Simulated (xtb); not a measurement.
xtb input:

```bash
xtb mol.xyz --gfn 2 --sp --chrg -1 --uhf 0
```
mol.xyz:
```
6

C      1.18568515    -0.00032916    -0.46617828
C      0.18032070    -0.08185939     0.39341782
O     -1.18095614     0.08485778    -0.01543692
H      2.14850649    -0.15859626     0.05200681
H      0.15785057    -0.27079231     1.47459053
H     -1.05474301     0.24365758    -0.96653919
```

### Question
Which total energy does the run end on?

### Answer
-9.92481 Eh (GFN2-xTB).

It need not be the lowest isomer of its formula. Whether it binds its extra electron was not tested at this geometry.
